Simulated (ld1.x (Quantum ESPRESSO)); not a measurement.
How hard is this Po (Z = 84) TM potential?

polonium (Po), norm-conserving Troullier–Martins (Kleinman–Bylander form), made with ld1.x (Quantum ESPRESSO) 7.5 (LDA (PZ), fully relativistic). Core [Xe] 4f14, reference 5d10 6s2 6p4. Waves: 6p (bound): rc 1.70 bohr; 5d (bound): rc 1.45 bohr; 5f channel at -0.2 Ry: rc 1.40 bohr; 6s (bound): rc 1.60 bohr. Local part: the s channel. Core correction: Bessel-smoothed model core, default radius (core density twice the valence density).

Open shells are filled in proportion to 2j + 1 (rel_dist='average').

The pseudo-atom Hamiltonian at the reference potential is diagonalised in spherical Bessel functions j_l(qr) that vanish at 20 bohr, with q² up to the cutoff. All-electron valence levels (Ry): 6p1/2 -0.5618, 6p3/2 -0.3801, 5d3/2 -2.5878, 5d5/2 -2.3334, 6s -1.2557.

**Question.** How do the lowest levels (Ry) of each channel move with the cutoff, and are there ghosts?

**Answer.**

```tsv
cutoff (Ry)	p1/2 #1	p3/2 #1	p3/2 #2	d3/2 #1	d5/2 #1	f5/2 #1	f5/2 #2	f7/2 #1	f7/2 #2	s #1	s #2	Σ f·Δε (mRy)
8	-0.4891	-1.0674	0.0032	-0.2132	-0.2247	0.1115	0.2330	0.1115	0.2330	-1.1906	-0.0476	23401.0
15	-0.4959	-2.8893	-0.0352	-0.7640	-0.7883	0.1115	0.2329	0.1115	0.2329	-1.2123	-0.0497	17661.4
25	-0.5350	-18.7953	-0.2351	-1.8142	-1.7453	0.1115	0.2328	0.1115	0.2328	-1.2405	-0.0519	7076.3
40	-0.5598	-33.0005	-0.3596	-2.5182	-2.2922	0.1114	0.2328	0.1114	0.2328	-1.2506	-0.0528	593.3
60	-0.5609	-35.7743	-0.3745	-2.5868	-2.3329	0.1114	0.2328	0.1114	0.2328	-1.2547	-0.0531	25.4
90	-0.5615	-37.7613	-0.3788	-2.5876	-2.3333	0.1114	0.2328	0.1114	0.2328	-1.2554	-0.0532	6.1
120	-0.5616	-38.0198	-0.3797	-2.5878	-2.3334	0.1114	0.2328	0.1114	0.2328	-1.2556	-0.0532	1.3
180	-0.5617	-38.1221	-0.3800	-2.5878	-2.3334	0.1114	0.2328	0.1114	0.2328	-1.2557	-0.0532	0.1
400	-0.5617	-38.1419	-0.3801	-2.5878	-2.3334	0.1114	0.2328	0.1114	0.2328	-1.2557	-0.0532	0.0
```

Result: ghost state, extra bound levels that the all-electron valence spectrum of the same l lacks: p3/2 at -518.9 eV (a true bound ghost makes a file unfit for plane-wave use); 10 mRy is reached at 90 Ry and 1 mRy at 140 Ry.

The run behind this took 2.9 s on one thread (processor not recorded).
